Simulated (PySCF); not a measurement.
Isomers of C7H7F3S, one GFN2-xTB conformer each. Single-point energies are computed at PBE0/pcSseg-1 (PySCF, gas phase, no added dispersion term), electronic only.

```tsv
SMILES	GFN2-xTB relative energy (kJ/mol)
C#C[C@@]1(C)SC[C@@H]1C(F)(F)F	190.9
Cc1csc(CC(F)(F)F)c1	0.0
FC(F)=C(F)[C@]12C[C@](S)(C1)C2	254.5
```

Conformers: `[CH:1]#[C:2][C@@:3]1([CH3:4])[S:5][CH2:6][C@@H:7]1[C:8]([F:9])([F:10])[F:11]` with C2–C3–S5–C6 129°, C3–S5–C6–C7 -14°, S5–C6–C7–C8 142°, C2–C3–C7–C6 -132°; `[CH3:1][c:2]1[cH:3][s:4][c:5]([CH2:6][C:7]([F:8])([F:9])[F:10])[cH:11]1` with S4–C5–C6–C7 -103°; `[F:1][C:2]([F:3])=[C:4]([F:5])[C@:6]12[CH2:7][C@:8]([SH:9])([CH2:10]1)[CH2:11]2` with C2–C4–C6–C7 2°, C7–C8–S9–H 60°.

Task: What does PBE0/pcSseg-1 give for the same structures?

Result: 
| SMILES | PBE0/pcSseg-1 E (Eh) | PBE0/pcSseg-1 (kJ/mol) | GFN2-xTB (kJ/mol) | point group |
| --- | --- | --- | --- | --- |
| Cc1csc(CC(F)(F)F)c1 | -967.88003 | 0.0 | 0.0 | C1 |
| C#C[C@@]1(C)SC[C@@H]1C(F)(F)F | -967.78930 | 238.2 | 190.9 | C1 |
| FC(F)=C(F)[C@]12C[C@](S)(C1)C2 | -967.75053 | 340.0 | 254.5 | – |

Both levels put the same isomer lowest; measured from each level's own lowest isomer, the values differ by up to 85.5 kJ/mol (FC(F)=C(F)[C@]12C[C@](S)(C1)C2: 254.5 against 340.0). As drawn, the lowest has an aromatic ring, which the highest lacks; the highest has a four-membered ring, an S–H bond and a C=C bond outside aromatic rings, which the lowest lacks.

Task: Which frontier levels, dipoles and rotational constants go with these structures?

Result: 
```csv
SMILES,"HOMO (eV, PBE0/pcSseg-1)",LUMO (eV),dipole (D),"A, B, C (MHz)"
Cc1csc(CC(F)(F)F)c1,-6.85,-0.57,2.38,"1883, 576.3, 493.5"
C#C[C@@]1(C)SC[C@@H]1C(F)(F)F,-6.87,-0.73,0.64,"1374, 795.5, 653.4"
FC(F)=C(F)[C@]12C[C@](S)(C1)C2,-7.00,0.26,1.20,"2410, 480.5, 428.8"
```

Time and hardware: 3 timed runs behind this (PBE0/pcSseg-1 NMR shielding; inputs of 18 atoms) took 40 to 62 s of wall time each, on one thread of Arm Neoverse V2 (where recorded). Some hosts were shared, so the times are rough.
